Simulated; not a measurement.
Results of a calculation; reference values are marked as such.
Neutral rutherfordium inside a hard spherical wall (all orbitals vanish at R), configuration held at [Rn] 5f14 6d2 7s2 and not refilled when levels cross. Code: a radial shooting solver on a logarithmic mesh with Libxc functionals. Model: scalar-relativistic Kohn-Sham, PBEsol, spin-polarised, spherical densities, finite nucleus; open shells are filled with parallel spins first (spin-orbit coupling, left out, can overturn this in heavy ions); Fermi nuclear charge, rms radius 5.95 fm (estimated from 0.836 A^(1/3) + 0.57 fm). Eigenvalues in eV for spin up, with the zero of energy where the potential of the charges vanishes at infinity; a dash marks a level that is unbound or too diffuse for the functional's potential to be trusted. A positive occupied level is held by the wall or, in an anion where self-interaction has pushed it up, behind a barrier. The pressure on the wall is -dE/dV.

| R (bohr) | E (hartree) | kinetic (hartree) | e(6p) | e(5f) | e(7s) | e(6d) | e(7p, empty) | e(7d, empty) | pressure (GPa) |
|---|---|---|---|---|---|---|---|---|---|
| free | -38452.1887 | 48084.772 | -33.629 | -17.421 | -6.229 | -2.537 | -1.330 | - | 0 |
| 20 | -38452.1887 | 48084.772 | -33.629 | -17.421 | -6.229 | -2.537 | -1.330 | 0.726 | < 0.0001 |
| 12 | -38452.1886 | 48084.774 | -33.611 | -17.403 | -6.217 | -2.522 | -1.271 | 1.978 | 0.00203 |
| 10 | -38452.1878 | 48084.781 | -33.542 | -17.332 | -6.170 | -2.464 | -1.114 | 3.095 | 0.0228 |
| 8 | -38452.1809 | 48084.833 | -33.208 | -16.986 | -5.924 | -2.172 | -0.504 | 5.571 | 0.305 |
| 7 | -38452.1657 | 48084.934 | -32.715 | -16.475 | -5.526 | -1.731 | 0.350 | 8.073 | 1.20 |
| 6 | -38452.1194 | 48085.201 | -31.702 | -15.413 | -4.577 | -0.776 | 2.217 | 12.557 | 5.02 |
| 5 | -38451.9731 | 48085.916 | -29.728 | -13.303 | -2.210 | 1.296 | 6.575 | 21.321 | 23.4 |
| 3 | -38449.0638 | 48098.464 | -15.841 | 2.288 | 28.657 | 20.710 | 54.788 | 92.812 | 1350 |

Cost: 9 timed runs behind this took 0.38 to 0.46 s of wall time each (median 0.42 s), on one thread (processor not recorded).
